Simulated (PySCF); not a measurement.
Geometries of 2 isomers of C2H9BSi, from PBE0-D3(BJ)/def2-SVP geometry optimisation, gas phase (PySCF 2.14.0). One conformer each, no zero-point energy, no frequencies.

**Question.** Which isomer lies lower at this level?
A.
```xyz
13
angstrom
B      0.098    0.148   -0.009
C      1.664    0.181   -0.049
H      2.109    1.180   -0.179
H      2.071   -0.504   -0.812
H      2.026   -0.233    0.912
C     -0.724    1.483    0.022
H     -0.524    2.014   -0.928
H     -0.327    2.154    0.806
H     -1.812    1.396    0.144
Si    -0.906   -1.623    0.021
H     -1.724   -1.724    1.277
H     -0.045   -2.848   -0.057
H     -1.876   -1.678   -1.124
```
B.
```xyz
13
angstrom
C     -1.877    0.218    0.472
B     -0.817   -0.330   -0.540
C      0.550   -0.924   -0.112
Si     1.800    0.500   -0.080
H     -2.154    1.256    0.219
H     -2.811   -0.359    0.340
H     -1.587    0.172    1.532
H     -1.061   -0.239   -1.729
H      0.556   -1.344    0.907
H      0.965   -1.653   -0.828
H      1.380    1.549    0.900
H      3.144   -0.015    0.326
H      1.923    1.136   -1.427
```

**Answer.** B. That is `CBC[SiH3]`, 5.4 kcal/mol below the other.

```json
{"SMILES": "CBC[SiH3]", "atoms numbered as above": "[CH3:1][BH:2][CH2:3][SiH3:4]", "E (Eh)": "-395.54352", "relative (kcal/mol)": "0.0", "relative (kJ/mol)": "0.0", "dipole (D)": "0.71"}
{"SMILES": "CB(C)[SiH3]", "atoms numbered as above": "–", "E (Eh)": "-395.53493", "relative (kcal/mol)": "5.4", "relative (kJ/mol)": "22.6", "dipole (D)": "1.53"}
```

Time and hardware: of two timed runs behind this (PBE0-D3(BJ)/def2-SVP geometry optimisation; inputs of 13 atoms), the shorter took 34 s of wall time and the longer 59 s, on one thread of Arm Neoverse N1 or Intel Xeon at 2.5 GHz. The hosts were shared, so the times are rough.
